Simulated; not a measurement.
Which is lower?

Two relaxed structures of C₂H₄OSi, closed shell (PBE0-D4/def2-TZVP; forces vanish, vibrations not checked).

A:

C1  (-0.210, 1.892, -0.192)
C2  (0.079, -1.534, -0.023)
O3  (0.645, -0.812, 1.175)
Si4  (0.034, 0.253, 0.096)
H5  (-0.693, 2.210, -1.106)
H6  (0.104, 2.651, 0.512)
H7  (0.845, -2.060, -0.588)
H8  (-0.774, -2.156, 0.235)
(Å)

B:

```
8
angstrom
C -0.3084 1.6100 -0.3157
C 0.1050 0.5847 0.1482
O 0.5601 -0.5081 0.6644
Si 0.2567 -2.0145 -0.0192
H -0.6704 2.5233 -0.7196
H 0.9505 -2.9627 0.8757
H 0.8120 -2.0451 -1.3918
H -1.2053 -2.2500 -0.0448
```

Basis: def2-TZVPP; cores frozen in the correlated methods. B3LYP uses VWN-RPA correlation.

(1) Which structure is lower at CCSD(T), and by how much? (An estimate is asked for; the value comes from the calculation.)

No T1 diagnostic of these runs exceeds 0.015.

Answers

(1) By the calculation: B, by 0.573 eV (electronic energy, against the other). By their contacts, A is C₂H₄OSi (C=[Si]1CO1) and B is C₂H₄OSi (C#CO[SiH3]).

All methods give the same order:

```tsv
method	E(B) − E(A) (eV)
PBE-D4	-0.231
r2SCAN-D4	-0.343
PBE0-D4	-0.343
B3LYP-D4	-0.593
wB97M-V	-0.478
HF	-1.208
MP2	-0.573
CCSD	-0.651
CCSD(T)	-0.573
```

For scale, one of the runs: CCSD(T)/def2-TZVPP, 191 basis functions, launched by `dft run in.yaml --threads 2 --pin off --events-out ev --progress --plain --max-ram 4352MiB`. Time: 36 s of wall clock on 2 CPU threads of an Intel Xeon Platinum 8259CL; the host was shared. Peak host memory: 2.1 GiB.
